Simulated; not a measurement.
Reactions of CH8Al2Si (`[CH3][AlH][SiH2][AlH2]`).

Gas-phase electronic energies from the program, PBE0-D4/def2-TZVP geometries. CBS: MP2 limit from def2 TZ/QZ plus the TZ coupled-cluster correction, frozen cores. This one scheme is used for every species. Double bonds are as drawn, so ΔE can hold a change between cis and trans. Functionals use def2-TZVPP. For Ga, Ge outer-core shells are correlated without core-valence functions, which leaves a few kJ/mol of doubt a bond. Scalar relativity is left out up to krypton. Each species was taken in one conformer, which may not be the lowest. Close contacts that the SMILES don't draw, and that count in the energies: S···Al 2.52 Å in `[AlH2][SiH2]CS[SiH3]`.

```tsv
reaction	CCSD(T)/CBS(def2) (kJ/mol)
`[CH3][AlH][SiH2][AlH2]` + `CO/C(F)=C/F` → `CO[SiH2][AlH][CH3]` + `F/C=[C](\F)[AlH2]`	-117
`[CH3][AlH][SiH2][AlH2]` + `C[CH2][GeH3]` → `[CH3][AlH][SiH3]` + `C[CH]([AlH2])[GeH3]`	23
`[CH3][AlH][SiH2][AlH2]` + fluoromethane → `F[CH2][AlH2]` + `[CH3][AlH][SiH3]`	48
`[CH3][AlH][SiH2][AlH2]` + NH₃ → `[NH2][AlH2]` + `[CH3][AlH][SiH3]`	-78
`[CH3][AlH][SiH2][AlH2]` + `O[SiH2]O` → `[CH3][AlH][O][SiH2]O` + `[AlH2][SiH3]`	-144
`[CH3][AlH][SiH2][AlH2]` + `C[SiH2]CSS` → `C[SiH2]C[S][AlH2]` + `[CH3][AlH][SiH2]S`	-150
`[CH3][AlH][SiH2][AlH2]` + `[SiH3][CH2][GaH2]` → `[CH3][AlH][CH2][GaH2]` + `[AlH2][SiH2][SiH3]`	?
`[CH3][AlH][SiH2][AlH2]` + `[SiH3]SC[SiH2]Cl` → `[AlH2][SiH2]CS[SiH3]` + `[CH3][AlH][SiH2]Cl`	?
`[CH3][AlH][SiH2][AlH2]` + H₂O → `O[SiH2][AlH2]` + `[CH3][AlH2]`	?
`[CH3][AlH][SiH2][AlH2]` + HCl → `[CH3][AlH][SiH2]Cl` + `[AlH3]`	-66
```

**Question.** Fill in the missing values. (Best estimate.)

**Answer.** The calculation gave: `[CH3][AlH][SiH2][AlH2]` + `[SiH3][CH2][GaH2]` → `[CH3][AlH][CH2][GaH2]` + `[AlH2][SiH2][SiH3]`: -5.4 kJ/mol; `[CH3][AlH][SiH2][AlH2]` + `[SiH3]SC[SiH2]Cl` → `[AlH2][SiH2]CS[SiH3]` + `[CH3][AlH][SiH2]Cl`: -14.3 kJ/mol; `[CH3][AlH][SiH2][AlH2]` + H₂O → `O[SiH2][AlH2]` + `[CH3][AlH2]`: -43.9 kJ/mol.

Largest T1 diagnostic: 0.013, for `[AlH2][SiH2][SiH3]`.

Wall-clock times of runs on species here (2 to 14 atoms): PBE0-D4/def2-TZVPP single point (28 runs), 0.2 to 9.6 s each on 2 to 4 threads; CCSD(T)/def2-TZVPP single point (28 runs), 0.25 s to 20 min each on 2 to 4 threads, plus one NVIDIA H100 GPU for one of the runs. They ran on various AMD EPYC, Arm Neoverse and Intel Xeon processors (where recorded). Some hosts and some GPUs were shared, and the program was a development build.
